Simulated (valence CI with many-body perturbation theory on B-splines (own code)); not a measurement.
## Ds LXXIX: calculated level list

Calculated by relativistic CI+MBPT: four valence electrons over a frozen Dirac-Fock core [Ar] 3d10, radial functions for each j: 11 s, 11 p, 10 d, 8 f, 5 g, 2 h, with the one-electron correlation potential Σ1, the two-electron term Σ2, the three-electron term Σ3, Breit, model QED; selected CI, second order for the rest, scaled by the run's own slope (own B-spline code, finite nucleus).

The last digits are not significant, and no measured levels were compared; by estimate large intervals hold to a few tenths of a per cent, small ones and those within an open d or f shell to about a per cent. Among the levels kept, up to 590 cm⁻¹ of a level comes from second order outside the variational space, and about a tenth of that is noise between levels of different J, which matters for small intervals.

Levels 46 to 90 of 175, with energies above the lowest level, (4s^2 4p1/2^2) J=0. "Leading %" is the weight of the configuration and term that name the level; weights of strongly mixed levels are sums over their largest components and can fall short, so below about 35 % the name and the second component can differ from the true leading terms, or belong to a minority configuration. In the jj column 3d3/2^4 stands for four electrons in 3d with j = 3/2.

| No. | Configuration | Term | J | E (eV) | Leading % | g | Leading jj |
| --- | --- | --- | --- | --- | --- | --- | --- |
| 46 | 4s4p²4d | ¹F | 3 | 2215.4 | 27 | 1.079 | 4s 4p1/2 4p3/2 4d3/2 (99 %) |
| 47 | 4s4p²4d | ³D | 1 | 2217.3 | 25 | 1.138 | 4s 4p1/2 4p3/2 4d3/2 (99 %) |
| 48 | 4s4p²4d | ³D | 2 | 2220.1 | 31 | 1.335 | 4s 4p1/2 4p3/2 4d3/2 (96 %) |
| 49 | 4s4p²4d | ³D | 1 | 2221.2 | 36 | 1.280 | 4s 4p1/2 4p3/2 4d3/2 (99 %) |
| 50 | 4s4p²4d | ³F | 3 | 2221.3 | 25 | 1.109 | 4s 4p1/2 4p3/2 4d3/2 (99 %) |
| 51 | 4s4p²4d | ³D | 1 | 2244.1 | 36 | 1.004 | 4s 4p1/2 4p3/2 4d3/2 (99 %) |
| 52 | 4s4p²4d | ³F | 2 | 2246.2 | 30 | 0.997 | 4s 4p1/2 4p3/2 4d3/2 (91 %) |
| 53 | 4s4p²4d | ³P | 0 | 2248.7 | 68 |  | 4s 4p1/2 4p3/2 4d3/2 (84 %) |
| 54 | 4s²4d² | ³F | 2 | 2319.6 | 62 | 0.792 | 4s^2 4d3/2^2 (90 %) |
| 55 | 4s4p²4d | ⁵D | 4 | 2330.3 | 46 | 1.376 | 4s 4p1/2 4p3/2 4d5/2 (100 %) |
| 56 | 4s²4d² | ³P | 0 | 2336.2 | 57 |  | 4s^2 4d3/2^2 (90 %) |
| 57 | 4s4p²4d | ³G | 5 | 2348.5 | 64 | 1.256 | 4s 4p1/2 4p3/2 4d5/2 (99 %) |
| 58 | 4s4p²4d | ³P | 2 | 2349.3 | 35 | 1.367 | 4s 4p1/2 4p3/2 4d5/2 (98 %) |
| 59 | 4s4p²4d | ³F | 3 | 2358.8 | 39 | 1.293 | 4s 4p1/2 4p3/2 4d5/2 (98 %) |
| 60 | 4s4p²4d | ³D | 3 | 2366.1 | 62 | 1.289 | 4s 4p1/2 4p3/2 4d5/2 (98 %) |
| 61 | 4s4p²4d | ³P | 1 | 2368.3 | 33 | 1.158 | 4s 4p1/2 4p3/2 4d5/2 (98 %) |
| 62 | 4s4p²4d | ³F | 4 | 2370.6 | 39 | 1.154 | 4s 4p1/2 4p3/2 4d5/2 (96 %) |
| 63 | 4s4p²4d | ¹D | 2 | 2372.6 | 33 | 1.092 | 4s 4p1/2 4p3/2 4d5/2 (97 %) |
| 64 | 4s4p²4d | ³D | 3 | 2377.7 | 42 | 1.233 | 4s 4p1/2 4p3/2 4d5/2 (98 %) |
| 65 | 4s4p²4d | ³F | 4 | 2381.1 | 60 | 1.177 | 4s 4p1/2 4p3/2 4d5/2 (95 %) |
| 66 | 4s4p²4d | ³D | 1 | 2383.1 | 37 | 0.948 | 4s 4p1/2 4p3/2 4d5/2 (97 %) |
| 67 | 4s4p²4d | ³S | 1 | 2393.8 | 29 | 1.304 | 4s 4p1/2 4p3/2 4d5/2 (97 %) |
| 68 | 4s4p²4d | ³P | 0 | 2394.2 | 53 |  | 4s 4p1/2 4p3/2 4d5/2 (96 %) |
| 69 | 4s4p²4d | ³D | 2 | 2396.1 | 39 | 1.160 | 4s 4p1/2 4p3/2 4d5/2 (95 %) |
| 70 | 4s4p²4d | ¹F | 3 | 2397.9 | 46 | 1.064 | 4s 4p1/2 4p3/2 4d5/2 (95 %) |
| 71 | 4s4p²4d | ³P | 2 | 2400.7 | 44 | 1.181 | 4s 4p1/2 4p3/2 4d5/2 (97 %) |
| 72 | 4p³4d | ³D° | 2 | 2417.3 | 29 | 1.027 | 4p1/2^2 4p3/2 4d3/2 (92 %) |
| 73 | 4p³4d | ³P° | 0 | 2423.6 | 61 |  | 4p1/2^2 4p3/2 4d3/2 (93 %) |
| 74 | 4p³4d | ³D° | 1 | 2428.4 | 35 | 1.069 | 4p1/2^2 4p3/2 4d3/2 (96 %) |
| 75 | 4p³4d | ³F° | 3 | 2429.7 | 27 | 1.062 | 4p1/2^2 4p3/2 4d3/2 (97 %) |
| 76 | 4s²4d² | ³F | 3 | 2461.6 | 50 | 1.030 | 4s^2 4d3/2 4d5/2 (50 %) |
| 77 | 4s²4d² | ¹G | 4 | 2463.8 | 39 | 1.033 | 4s^2 4d3/2 4d5/2 (49 %) |
| 78 | 4s²4d² | ³P | 2 | 2471.4 | 24 | 1.022 | 4s^2 4d3/2 4d5/2 (50 %) |
| 79 | 4s4p4d² | ⁵G° | 2 | 2471.6 | 52 | 0.541 | 4s 4p1/2 4d3/2^2 (96 %) |
| 80 | 4s²4d² | ³P | 1 | 2479.9 | 86 | 1.396 | 4s^2 4d3/2 4d5/2 (86 %) |
| 81 | 4s²4d² | ³F | 3 | 2480.0 | 43 | 1.019 | 4s^2 4p3/2 4f5/2 (52 %) |
| 82 | 4s²4p4f | ³D | 1 | 2482.9 | 90 | 0.577 | 4s^2 4p3/2 4f5/2 (90 %) |
| 83 | 4s²4p4f | ³D | 2 | 2483.3 | 26 | 1.027 | 4s^2 4p3/2 4f5/2 (54 %) |
| 84 | 4s4p4d² | ³G° | 3 | 2488.6 | 25 | 0.974 | 4s 4p1/2 4d3/2^2 (98 %) |
| 85 | 4s²4d² | ¹G | 4 | 2496.2 | 32 | 1.065 | 4s^2 4p3/2 4f5/2 (49 %) |
| 86 | 4s4p4d² | ³P° | 0 | 2505.7 | 51 |  | 4s 4p1/2 4d3/2^2 (94 %) |
| 87 | 4s4p4d² | ³D° | 1 | 2515.5 | 28 | 0.948 | 4s 4p1/2 4d3/2^2 (99 %) |
| 88 | 4s4p4d² | ³D° | 1 | 2517.5 | 31 | 0.906 | 4s 4p1/2 4d3/2^2 (97 %) |
| 89 | 4s4p4d² | ³D° | 2 | 2522.7 | 28 | 1.125 | 4s 4p1/2 4d3/2^2 (95 %) |
| 90 | 4s²4p4f | ³G | 5 | 2525.1 | 99 | 1.188 | 4s^2 4p3/2 4f7/2 (99 %) |

Where two levels of one J and parity lie close, their mixing, g and order are uncertain.

The run behind this took 2.2 min of wall time on one thread of Arm Neoverse V2. The host was shared with other jobs.
